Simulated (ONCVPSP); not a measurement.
# Configuration tests for Pa (Z = 91) (ONCV)

ONCVPSP 4.0.1 input, shortened (lines: element, Z, core and valence counts, functional; n l f; lmax; l rc ep ncon nbas qcut; lloc lpopt rc5 dvloc0; l nproj debl; icmod fcfact rcfact), PBE, scalar-relativistic:

```
  Pa 91.00   12    6        4      upf
    1    0    2.00
    2    0    2.00
    2    1    6.00
    3    0    2.00
    3    1    6.00
    3    2   10.00
    4    0    2.00
    4    1    6.00
    4    2   10.00
    4    3   14.00
    5    0    2.00
    5    1    6.00
    5    2   10.00
    5    3    2.00
    6    0    2.00
    6    1    6.00
    6    2    1.50
    7    0    1.50
    3
    0    2.10    0.00    4    8    5.60
    1    2.80    0.00    5   10    5.10
    2    1.45    0.00    4    8    9.50
    3    1.80    0.00    4    8   10.40
    4    4    1.15    2.00
    0    2    2.50
    1    2    1.40
    2    3    1.10
    3    2    3.40
    3    1.75    1.10
```

Energies are relative to the spin-unpolarised reference configuration 5d10 5f2 6s2 6p6 6d1.5 7s1.5; without spin polarisation the order of configurations can differ from experiment.

Give the all-electron excitation energy and the error of the potential for: 5d10 5f2 6s2 6p6 6d1 7s2; 5d10 5f2 6s2 6p6 6d1 7s1; 5d10 5f2 6s2 6p6 6d1 7s0; 5d10 5f2 6s2 6p6 6d1 7s0 7p1.

```csv
valence configuration,charge,ΔE all-electron (eV),error AE − PS (meV)
5d10 5f2 6s2 6p6 6d1 7s2,0,-0.914,+1.3
5d10 5f2 6s2 6p6 6d1 7s1,+1,5.675,-1.9
5d10 5f2 6s2 6p6 6d1 7s0,+2,17.500,-7.2
5d10 5f2 6s2 6p6 6d1 7s0 7p1,+1,9.546,-3.1
```

Levels in the configuration 5d10 5f2 6s2 6p6 6d1 7s2:

| level | all-electron (eV) | pseudo (eV) |
| --- | --- | --- |
| 5d | -93.109 | -93.119 |
| 5f | -2.349 | -2.350 |
| 6s | -45.674 | -45.670 |
| 6p | -22.399 | -22.397 |
| 6d | -2.366 | -2.366 |
| 7s | -4.162 | -4.161 |

Note: ghosts flagged at negative energy: s at -70.5 eV; GHOST(+) flagged for p at 50.6 eV. A true bound ghost makes a file unfit for plane-wave use.

Run time: the ONCVPSP run behind this took 6 s of wall time on one thread (processor not recorded).
